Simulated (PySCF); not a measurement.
# A series of derivatives of C=C1CCS[SiH]1O

Parent skeleton `[CH2:1]=[C:2]1[CH2:3][CH2:4][S:5][SiH:6]1[OH:7]`; one hydrogen on atom 3 is replaced by X. Hydrogens on one atom are averaged.

PySCF 2.14.0 with density-fitted response routines calculation with GFN2-xTB structure and shieldings: GIAO PBE0/pcSseg-1; non-relativistic, one conformer, in vacuum.

Scale: TMS for $^{13}$C, $^{29}$Si, $^{1}$H; $^{33}$S vs CS2; H2O for $^{17}$O (reference shieldings calculated alike).

Known members:
```csv
X,C1,C2,C3,C4,S5,Si6,O7,H(C1),H(C3)
ethynyl,138.2,157.1,41.1,39.5,-119.6,-0.6,45.8,6.53,3.27
cPr,130.9,162.8,60.2,40.5,-124.7,-2.8,46.4,5.91,1.28
OCH3,132.3,158.4,88.2,40.5,-154.5,-4.6,35.8,5.97,3.50
```

Four more derivatives gave (δ, ppm):
| compound | C1 | C2 | C3 | C4 | S5 | Si6 | O7 | H(C1) | H(C3) |
| --- | --- | --- | --- | --- | --- | --- | --- | --- | --- |
| 1 | 135.5 | 161.5 | 54.2 | 42.3 | -130.1 | -1.2 | 50.6 | 6.10 | 2.07 |
| 2 | 133.4 | 165.0 | 51.0 | 36.3 | -141.6 | -0.6 | 49.2 | 6.15 | 2.26 |
| 3 | 129.6 | 167.1 | 52.0 | 39.0 | -134.7 | -3.3 | 44.8 | 5.93 | 2.49 |
| 4 | 131.2 | 159.9 | 57.7 | 38.6 | -123.3 | -3.5 | 41.7 | 5.90 | 2.63 |

Question: Their substituents are C2H5, CH2SiH3, allyl, isopropenyl. Which is which?

Answer: 1: X = C2H5 (C=C1[C@@H](CC)CS[Si@H]1O); 2: X = allyl (C=CC[C@@H]1CS[Si@H](O)C1=C); 3: X = CH2SiH3 (C=C1[C@@H](C[SiH3])CS[Si@@H]1O); 4: X = isopropenyl (C=C(C)[C@@H]1CS[Si@@H](O)C1=C).

Experimental scales use liquid or dissolved standards, which lie at an offset from isolated H2O (liquid H2O: subtract about 36 ppm).

Cost: 7 timed runs behind this (PBE0/pcSseg-1 NMR shielding; inputs of 17 to 22 atoms) took 81 s to 3.4 min of wall time each (median 2 min), on one thread of Arm Neoverse N1 or Intel Xeon at 2.5 GHz. The hosts were shared, so the times are rough.
